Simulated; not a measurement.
Results of a calculation; reference values are marked as such.
Ionisation ladder of promethium, from Pm44+ to Pm60+. Each ion is in the ground configuration listed by NIST, and IE = E(next ion) - E(this ion), with E = 0 for the bare nucleus. Level of theory: scalar-relativistic Kohn-Sham, PBEsol, spin-polarised, spherical densities, finite nucleus; open shells are filled with parallel spins first (spin-orbit coupling, left out, can overturn this in heavy ions); Fermi nuclear charge, rms radius 4.962 fm (a radial shooting solver on a logarithmic mesh with Libxc functionals).

species  configuration  E (hartree)  IE, Delta-SCF (eV)  -e(HOMO) (eV)     HOMO  <r> HOMO (bohr)  IE, NIST (eV)    kind  error (eV)
Pm44+     [Ne] 3s2 3p5   -8275.9129              3659.3         3613.8  3p down            0.233           3613  theory       +46.3
Pm45+     [Ne] 3s2 3p4   -8141.4351              3752.2         3707.6  3p down            0.232           3718  theory       +34.2
Pm46+     [Ne] 3s2 3p3   -8003.5439              3875.3         3827.9    3p up            0.230           3816  theory       +59.3
Pm47+     [Ne] 3s2 3p2   -7861.1301              3972.3         3925.3    3p up            0.229           4056  theory       -83.7
Pm48+     [Ne] 3s2 3p1   -7715.1496              4067.8         4021.7    3p up            0.228           4166  theory       -98.2
Pm49+         [Ne] 3s2   -7565.6596              4382.7         4341.4       3s            0.234           4371  theory       +11.7
Pm50+         [Ne] 3s1   -7404.5984              4486.6         4444.9    3s up            0.232           4476  theory       +10.6
Pm51+             [Ne]   -7239.7183             10300.0        10172.4       2p           0.0852          10115  theory      +185.0
Pm52+     [He] 2s2 2p5   -6861.2003             10561.5        10434.8  2p down           0.0846          10378  theory      +183.5
Pm53+     [He] 2s2 2p4   -6473.0722             10818.3        10694.5  2p down           0.0841          10671  theory      +147.3
Pm54+     [He] 2s2 2p3   -6075.5082             11169.0        11036.0    2p up           0.0833          10942  theory      +227.0
Pm55+     [He] 2s2 2p2   -5665.0566             11439.8        11307.7    2p up           0.0827          11819  theory      -379.2
Pm56+     [He] 2s2 2p1   -5244.6521             11705.6        11576.6    2p up           0.0822          12136  theory      -430.4
Pm57+         [He] 2s2   -4814.4809             12552.5        12453.7       2s           0.0941          12532  theory       +20.5
Pm58+         [He] 2s1   -4353.1854             12814.9        12714.8    2s up           0.0936        12797.3  theory       +17.7
Pm59+             [He]   -3882.2451               52261          51856       1s           0.0231        52144.3  theory      +117.0
Pm60+              1s1   -1961.6773               53380          52971    1s up           0.0229        53346.3  theory       +33.6

Reference values: NIST Atomic Spectra Database (exp. = measured, semi-emp. = semi-empirical, theory = theoretical value adopted there). The ionisation energy per charge of the ion left behind rises most, in proportion, at Pm59+ ([He]), from 217.20 to 871.02 eV. Open shells are spherical and high-spin; term and fine-structure splittings are not resolved. Spin-orbit splitting is averaged out at the scalar-relativistic level.

Time and hardware: 17 timed runs behind this took 0.03 to 0.12 s of wall time each (median 0.08 s), on one thread (processor not recorded).
